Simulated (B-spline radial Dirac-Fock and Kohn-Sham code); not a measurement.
**What relativity does to the binding energies of No²⁷⁺**

System: No²⁷⁺, [Xe] 4f14 5d7.

Both columns are ΔSCF binding energies of the configuration average from a radial finite-basis atomic code: non-relativistic Hartree-Fock with a point nucleus, and Dirac-Fock with a finite nucleus and the Coulomb interaction alone, averaged over the two j levels with weights 2j+1.

```csv
shell,Hartree-Fock (eV),Dirac-Fock (eV),shift (eV),shift (%)
1s,125881.4,151026.6,+25145.19,+19.98
2s,23059.4,30150.2,+7090.81,+30.75
2p,22381.6,24856.2,+2474.58,+11.06
3s,6615.1,8476.9,+1861.77,+28.14
3p,6277.9,7001.1,+723.22,+11.52
4s,2312.9,2851.0,+538.15,+23.27
4p,2150.0,2355.2,+205.21,+9.54
4f,1424.4,1368.8,-55.64,-3.91
5s,1023.6,1187.4,+163.81,+16.00
5p,948.2,1009.2,+61.00,+6.43
5d,815.6,813.6,-2.00,-0.25
```

Relativity binds 1s, 2s, 2p, 3s, 3p, 4s, 4p, 5s, 5p more strongly, among those listed most of all 2s in relative terms, and 4f, 5d more weakly, because the contracted s and p shells screen the nucleus better.

Values without a named source are computed, but for edge energies of neutral atoms, which are taken from tables.
